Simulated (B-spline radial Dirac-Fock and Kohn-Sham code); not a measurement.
**Cf⁴⁺: non-radiative channels of the 4p1/2 vacancy**

System: the Cf⁴⁺ ion, configuration [Rn] 5f8, inside a Watson sphere of charge -4 and radius 2.7 Å (a model of the Madelung potential; inside it an electron's potential energy is raised by 21.3 eV).

The run's input, task.json:

```json
{"items": [{
  "Z": 98,
  "q": 4,
  "cfg": [[1, 0, 2], [2, 0, 2], [2, 1, 6], [3, 0, 2], [3, 1, 6], [3, 2, 10], [4, 0, 2], [4, 1, 6], [4, 2, 10], [4, 3, 14], [5, 0, 2], [5, 1, 6], [5, 2, 10], [5, 3, 8], [6, 0, 2], [6, 1, 6]],
  "A": 251,
  "rrms": 5.8435,
  "watson": [-4, 2.7],
  "do": ["binding", "quiet", "decay"],
  "holes": ["K", "L1", "L2", "L3", "M1", "M2", "M3", "M4", "M5", "N1", "N2", "N3", "N4", "N5", "N6", "N7"]
}]}
```

Run with: `python xray_run.py task.json out`

Level of theory: one-electron (LDA, Dirac) transition rates at Dirac-Fock energies; a radial finite-basis atomic code. Kinetic energies are configuration averages from the vacuum level; the two-hole energies are estimated from single-hole states.

```csv
transition,kinetic energy (eV),width (meV),share (%)
N2-N3O3,14.81,341,2.9
N2-N4N6,21.89,493,4.1
N2-N4N7,34.13,1680,14.1
N2-N5N6,78.70,896,7.5
N2-N5N7,97.30,253,2.1
N2-N3O4,134.8,246,2.1
N2-N3O5,148.2,350,2.9
N2-N4O1,149.3,739,6.2
N2-N4O2,229.8,615,5.2
N2-N5O2,289.2,501,4.2
N2-N4O3,315.1,675,5.7
N2-N4O4,436.4,359,3.0
N2-N4O5,448.9,498,4.2
N2-N6O2,687.4,424,3.6
N2-N7O2,703.0,643,5.4
N2-N7O4,909.4,297,2.5
```

Coster-Kronig rates are the weakest part of this model and often come out 1.5 to 2.5 times too large. Super-Coster-Kronig decay this fast strains the one-particle picture, and such widths tend to come out too large. The listed channels hold 76 % of the non-radiative rate. Summed by principal shells, of 11.9 eV in all: NNO 58.4 %, NNN 30.1 %, NNP 6.5 %, NOO 4.3 %, NOP 0.8 %.

Values without a named source are computed, but for edge energies of neutral atoms, which are taken from tables.
